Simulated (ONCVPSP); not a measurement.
# Building the ONCV potential for O (PBE, scalar-relativistic).

oxygen (O), optimised norm-conserving Vanderbilt (ONCV), made with ONCVPSP 4.0.1 (PBE, scalar-relativistic). Core none, reference 1s2 2s2 2p3.5 (charge +0.5). Waves: 1s+2s: rc 0.40 bohr, ncon 4, nbas 7, qcut 27 1/bohr, 2 projectors; 2p: rc 1.15 bohr, ncon 4, nbas 9, qcut 9.4 1/bohr, 2 projectors, debl 1.5 Ha. Local part: polynomial inside 0.30 bohr (lpopt 4, dvloc0 9 Ha). Core correction: none.

All-electron outer shells of the reference configuration (PBE, scalar-relativistic, ld1.x):

| shell | level (eV) | outermost node (bohr) | outermost maximum (bohr) |
| --- | --- | --- | --- |
| 1s | -523.43 | – | 0.13 |
| 2s | -31.39 | 0.28 | 0.87 |
| 2p | -16.28 | – | 0.81 |

(1) Estimate the cutoffs (Ha) at which the residual kinetic energy of the hardest occupied pseudo-wave falls to 1 and 0.1 mHa per electron.

(2) What does a ghost test show?

(3) Tests: 1s2 2s2 2p4; 1s2 2s2 2p3; 1s2 2s2 2p2; 1s2 2s2 2p1. Which has the largest error in its energy relative to the reference configuration, and how large is it?

Answers

(1) 340 Ha and 686 Ha.

(2) No bound ghost flagged; no localised positive-energy state flagged.

(3) 1s2 2s2 2p1, with +313 meV (all-electron minus pseudo) on +97.60 eV.

Run time: the ONCVPSP run behind this took 2 s on one thread (processor not recorded).
